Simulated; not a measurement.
Reactions of `[SiH3]C([SiH3])I`.

Program: an electronic-structure code. Geometries: PBE0-D4/def2-TZVP. ΔE: electronic, gas phase. CCSD(T)/CBS adds triple-zeta CCSD(T) − MP2 to the extrapolated MP2 energy (def2 sets, frozen cores). This one scheme is used for every species. DFT in def2-TZVPP. def2 core potentials past Kr. For Ge, I, Sb, Se outer-core shells are correlated without core-valence functions, which leaves a few kJ/mol of doubt a bond. Scalar relativity is left out up to krypton. Each species was taken in one conformer, which may not be the lowest.

```
                                                                 reaction  CCSD(T)/CBS(def2) (eV)
 `[SiH3]C([SiH3])I` + `C=[CH][GeH3]` → `C=[C]([SiH3])[GeH3]` + `[SiH3]CI`                    0.03
`[SiH3]C([SiH3])I` + `B[Si](O)(F)Cl` → `B[Si](F)(Cl)O[SiH3]` + `[SiH3]CI`                       ?
        `[SiH3]C([SiH3])I` + `OBC(F)Cl` → `OB([SiH3])C(F)Cl` + `[SiH3]CI`                       ?
                   `[SiH3]C([SiH3])I` + `BCl` → `[SiH3]C([SiH3])BCl` + HI                   -0.76
              `[SiH3]C([SiH3])I` + `CB(O)F` → `CB(F)O[SiH3]` + `[SiH3]CI`                   -0.79
              `[SiH3]C([SiH3])I` + `OC(O)O` → `OC(O)O[SiH3]` + `[SiH3]CI`                       ?
 `[SiH3]C([SiH3])I` + `F[CH2][GeH3]` → `F[CH]([SiH3])[GeH3]` + `[SiH3]CI`                    0.21
  `[SiH3]C([SiH3])I` + `N[SiH](Cl)Cl` → `[SiH3]N[SiH](Cl)Cl` + `[SiH3]CI`                   -0.48
       `[SiH3]C([SiH3])I` + `[OH][SbH2]` → `[SiH3][O][SbH2]` + `[SiH3]CI`                   -0.94
     `[SiH3]C([SiH3])I` + `N=C(N)[SeH]` → `N=C(N)[Se][SiH3]` + `[SiH3]CI`                   -0.57
```

(1) Fill in the missing values. (Best estimate.)

Largest T1 diagnostic: 0.014, for `[OH][SbH2]`.

Answers

(1) The program gave: `[SiH3]C([SiH3])I` + `B[Si](O)(F)Cl` → `B[Si](F)(Cl)O[SiH3]` + `[SiH3]CI`: -0.98 eV; `[SiH3]C([SiH3])I` + `OBC(F)Cl` → `OB([SiH3])C(F)Cl` + `[SiH3]CI`: +0.41 eV; `[SiH3]C([SiH3])I` + `OC(O)O` → `OC(O)O[SiH3]` + `[SiH3]CI`: -0.80 eV.

Wall-clock times of runs on species here (2 to 13 atoms): PBE0-D4/def2-TZVPP single point (23 runs), 0.35 to 14 s each on 2 to 4 threads; PBE0-D4/def2-TZVP relaxation (23 runs), 2 s to 3.5 min each on 2 to 4 threads; PBE0-D4/def2-TZVP vibrational analysis (15 runs), 3.1 s to 2.9 min each on 2 to 4 threads; CCSD(T)/def2-TZVPP single point (23 runs), 0.8 s to 7.4 min each on 2 to 4 threads, plus one NVIDIA H100 GPU for one of the runs. They ran on various AMD EPYC, Arm Neoverse and Intel Xeon processors (where recorded). Some hosts and some GPUs were shared, and the program was a development build.
